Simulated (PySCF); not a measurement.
**Basis and Hamiltonian dependence of the electron affinity of Po**

Po- [Xe] 4f14 5d10 6s2 6p5 (2P) → Po [Xe] 4f14 5d10 6s2 6p4 (3P). Calculated with PySCF 2.14 from differences of total energies of unrestricted determinants, without spin-orbit coupling. Values in eV.

```csv
basis,Hamiltonian,functions,UHF,LDA,PBE0,MP2 (valence),CCSD(T) (valence),CCSD(T) (valence and next inner shell)
aug-cc-pVDZ-PP with ECP60MDF,ECP,32,0.941,2.229,1.910,1.571,1.621,n/a
aug-cc-pwCVDZ-PP with ECP60MDF,ECP,48,0.935,2.226,1.908,1.570,n/a,1.637
aug-cc-pVTZ-PP with ECP60MDF,ECP,55,0.915,2.211,1.891,1.692,1.771,n/a
def2-TZVPPD with the def2 core potential (60 electrons),ECP,59,0.914,2.223,1.896,1.648,1.721,1.755
"aug-cc-pVTZ-PP with one added diffuse shell each of d, f type with ECP60MDF",ECP,67,0.916,2.211,1.891,1.694,1.773,n/a
aug-cc-pVTZ-DK3,spin-free X2C,84,0.921,2.228,1.903,1.697,1.777,n/a
def2-QZVPPD with the def2 core potential (60 electrons),ECP,91,0.914,2.222,1.897,1.742,1.827,n/a
aug-cc-pVQZ-PP with ECP60MDF,ECP,92,0.916,2.224,1.899,1.778,1.862,n/a
aug-cc-pwCVTZ-PP with ECP60MDF,ECP,96,0.912,2.216,1.892,1.697,1.776,n/a
"x2c-TZVPPall with one added diffuse shell each of s, p, d, f type",spin-free X2C,99,0.932,2.238,1.910,1.697,1.776,1.807
"aug-cc-pVQZ-PP with one added diffuse shell each of s, p, d, f, g type with ECP60MDF",ECP,117,0.916,2.224,1.899,1.781,n/a,n/a
aug-cc-pwCVTZ-DK3,spin-free X2C,125,0.917,2.225,1.900,1.703,1.782,n/a
"aug-cc-pwCVTZ-DK3 with one added diffuse shell each of s, d, f type",spin-free X2C,138,0.918,2.225,1.900,1.705,n/a,n/a
aug-cc-pV5Z-PP with ECP60MDF,ECP,139,0.915,n/a,n/a,n/a,n/a,n/a
```

Extrapolation of CCSD(T) (valence) from aug-cc-pVTZ-PP with ECP60MDF and aug-cc-pVQZ-PP with ECP60MDF: the correlation parts are 0.856 and 0.945 eV; with the X⁻³ form and unrounded values, (4³ × 0.945 − 3³ × 0.856)/(4³ − 3³) = 1.010 eV, and adding the Hartree-Fock value 0.916 eV of the larger basis gives 1.927 eV.

Frozen in the all-electron rows: valence: [Xe] 4f14 5d10; valence and next inner shell: [Kr] 4d10 4f14; with a core potential, the same shells as far as they lie outside it.

Spin-orbit coupling is strong in these open shells (close to jj coupling), so the scalar numbers refer to model states.

In most of these bases the highest occupied level of the anion is positive at LDA, so the basis helps to hold the electron.
